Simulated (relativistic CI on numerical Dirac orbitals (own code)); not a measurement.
# Am⁷²⁺: computed level list

Method of calculation: Dirac-Coulomb-Breit CI, orbitals from a KLI potential per configuration, model QED, unscaled Slater integrals (own radial code, finite nucleus).

Configuration list (outside the closed core [Ne]): 3s²3p⁶3d⁵, 3s²3p⁵3d⁶, 3s²3p⁴3d⁷, 3s3p⁶3d⁶, 3p⁶3d⁷, 3s3p⁵3d⁷, 3s²3p⁶3d⁴4s, 3s²3p⁶3d⁴4p, 3s²3p⁴3d⁶4s, 3s²3p⁵3d⁵4s, 3s²3p⁶3d⁴4f, 3s²3p⁶3d³4s², 3s3p⁶3d⁵4s. Levels of other configurations are missing.

The lowest level is 3s²3p⁶3d⁵ ²D5/2, with 28 % of that term; Hund's rules for 3s²3p⁶3d⁵ give ⁶S with J = 5/2, of which the calculation keeps J, while another term leads.

```tsv
No.	Configuration	Term	J	E (eV)	%	Landé g	jj configuration (%)
1	3s²3p⁶3d⁵	²D	5/2	0.000	28	1.211	3d5/2 (99)
2	3s²3p⁶3d⁵	⁶S	5/2	214.148	28	1.301	3d3/2^3 3d5/2^2 (99)
3	3s²3p⁶3d⁵	⁴G	7/2	228.708	29	1.153	3d3/2^3 3d5/2^2 (100)
4	3s²3p⁶3d⁵	²H	11/2	228.984	48	1.077	3d3/2^3 3d5/2^2 (100)
5	3s²3p⁶3d⁵	⁴D	3/2	232.532	36	1.094	3d3/2^3 3d5/2^2 (100)
6	3s²3p⁶3d⁵	²G	9/2	238.521	38	1.115	3d3/2^3 3d5/2^2 (99)
7	3s²3p⁶3d⁵	²D	5/2	244.966	42	1.110	3d3/2^3 3d5/2^2 (99)
8	3s²3p⁶3d⁵	²F	7/2	250.566	39	1.049	3d3/2^3 3d5/2^2 (99)
9	3s²3p⁶3d⁵	²S	1/2	253.402	37	1.687	3d3/2^3 3d5/2^2 (98)
10	3s²3p⁶3d⁵	²D	3/2	278.776	68	0.805	3d3/2^3 3d5/2^2 (98)
11	3s²3p⁶3d⁵	⁶S	5/2	441.250	40	1.329	3d3/2^2 3d5/2^3 (99)
12	3s²3p⁶3d⁵	⁴G	11/2	452.567	52	1.083	3d3/2^2 3d5/2^3 (100)
13	3s²3p⁶3d⁵	⁴D	7/2	453.637	52	1.199	3d3/2^2 3d5/2^3 (100)
14	3s²3p⁶3d⁵	⁴G	9/2	455.876	66	1.131	3d3/2^2 3d5/2^3 (100)
15	3s²3p⁶3d⁵	²I	13/2	458.270	100	1.056	3d3/2^2 3d5/2^3 (100)
16	3s²3p⁶3d⁵	⁴D	1/2	465.417	80	0.389	3d3/2^2 3d5/2^3 (100)
17	3s²3p⁶3d⁵	⁴P	3/2	466.283	54	1.144	3d3/2^2 3d5/2^3 (99)
18	3s²3p⁶3d⁵	²F	5/2	467.075	42	1.015	3d3/2^2 3d5/2^3 (99)
19	3s²3p⁶3d⁵	²H	9/2	473.555	54	1.084	3d3/2^2 3d5/2^3 (100)
20	3s²3p⁶3d⁵	²G	7/2	476.990	61	0.969	3d3/2^2 3d5/2^3 (100)
21	3s²3p⁶3d⁵	²D	3/2	480.407	81	0.855	3d3/2^2 3d5/2^3 (98)
22	3s²3p⁶3d⁵	⁴F	5/2	481.500	66	1.041	3d3/2^2 3d5/2^3 (100)
23	3s²3p⁶3d⁵	²G	7/2	489.702	49	1.015	3d3/2^2 3d5/2^3 (99)
24	3s²3p⁶3d⁵	⁴P	1/2	490.576	51	1.722	3d3/2^2 3d5/2^3 (97)
25	3s²3p⁶3d⁵	²G	9/2	502.411	82	1.096	3d3/2^2 3d5/2^3 (100)
26	3s²3p⁶3d⁵	²P	3/2	524.894	74	1.165	3d3/2^2 3d5/2^3 (99)
27	3s²3p⁶3d⁵	²D	5/2	531.535	83	1.163	3d3/2^2 3d5/2^3 (99)
28	3p⁵3d⁶(3F)	⁴G°	11/2	658.344	44	1.241	3p3/2^3 3d5/2^2 (99)
29	3p⁵3d⁶(1D)	²D°	5/2	670.182	32	1.225	3p3/2^3 3d5/2^2 (99)
30	3p⁵3d⁶(3F)	⁴F°	9/2	672.398	39	1.225	3p3/2^3 3d5/2^2 (99)
```

Energies count from the lowest computed level; ° marks odd parity. Percentages are summed over parent terms; the parents shown are those of the largest component, closed shells are left out there. Filled j subshells are mostly left out of the jj labels.

The mean weight of the leading LS term, summed over parents, in these 30 levels is 53 %, and that of the leading jj configuration (from the same eigenvectors) 99 %, so the LS labels are nominal.

At this charge energies of transitions that change n are usually good to better than 1 %, and those within a shell (Δn = 0) to a few per cent.

LS names give the leading component of a level, which can be under half, so a name can repeat, a term be missing and a line seem to break the LS rules.

Time and hardware: the run behind this needed 1.8 s of wall time on one thread (processor not recorded).
